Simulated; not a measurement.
Computed with an electronic-structure code on PBE0-D4/def2-TZVP structures; ΔE is electronic, products minus reactants. CBS: MP2 limit from def2 TZ/QZ plus the TZ coupled-cluster correction, frozen cores. DFT in def2-TZVPP. B3LYP here is the variant with VWN-RPA as its local correlation; programs differ in this. Each species was taken in one conformer, which may not be the lowest. Close contacts that the SMILES don't draw, and that count in the energies: B···O 1.69 Å in `OCBBCl`; O···B 1.68 Å in `BCO`.

Reaction (cleavage of the B–B bond): `OCBBCl` + `OC(F)(F)F` → `FC(F)(F)OBCl` + `BCO`

| level | ΔE (kJ/mol) | difference from CCSD(T)/CBS |
| --- | --- | --- |
| PBE-D4 | -117.3 | 12.3 |
| r2SCAN-D4 | -128.1 | 1.5 |
| PBE0-D4 | -121.2 | 8.4 |
| B3LYP-D4 | -131.6 | -2.0 |
| ωB97X-V | -130.1 | -0.5 |
| ωB97M-V | -133.3 | -3.7 |
| B2PLYP | -134.7 | -5.1 |
| PBE | -117.9 | 11.7 |
| r2SCAN | -128.2 | 1.4 |
| PBE0 | -121.8 | 7.8 |
| B3LYP | -132.7 | -3.1 |
| HF/def2-TZVPP | -145.7 | -16.1 |
| MP2/def2-TZVPP | -134.5 | -4.9 |
| SCS-MP2/def2-TZVPP | -136.5 | -6.9 |
| CCSD/def2-TZVPP | -132.8 | -3.2 |
| CCSD(T)/def2-TZVPP | -131.6 | -2.0 |
| HF/def2-QZVPP | -146.7 | -17.1 |
| MP2/def2-QZVPP | -133.7 | -4.1 |
| SCS-MP2/def2-QZVPP | -135.6 | -6.0 |
| HF/CBS(def2) | -146.8 | -17.2 |
| MP2/CBS(def2) | -132.5 | -2.9 |
| CCSD/CBS(def2) | -130.8 | -1.2 |
| CCSD(T)/CBS | -129.6 | 0 |

Largest T1 diagnostic among the species: 0.013.

In def2-TZVPP, CCSD(T) changes the Hartree–Fock value by +14.1 kJ/mol (the triples alone add +1.2 kJ/mol) and MP2 changes it by +11.2 kJ/mol. From PBE to PBE0 (25 % exact exchange), in def2-TZVPP and without D4, ΔE moves by −3.9 kJ/mol.

CCSD(T)/CBS has its own doubt, a few kJ/mol and more with outer-core shells, so smaller differences from it don't rank the levels.

Wall times of runs on species here (6 to 10 atoms): PBE-D4/def2-TZVPP single point (4 runs), 1.4 to 3.2 s each on 2 to 4 threads; r2SCAN-D4/def2-TZVPP single point (4 runs), 2.7 to 6 s each on 2 to 4 threads; MP2/def2-QZVPP single point (4 runs), 6 to 14 s each on 2 to 4 threads, plus one NVIDIA H100 GPU for one of the runs; PBE0-D4/def2-TZVP vibrational analysis (2 runs), 49 to 60 s each on 2 threads. They ran on various AMD EPYC and Arm Neoverse processors (where recorded). Some hosts and some GPUs were shared, and the program was a development build.
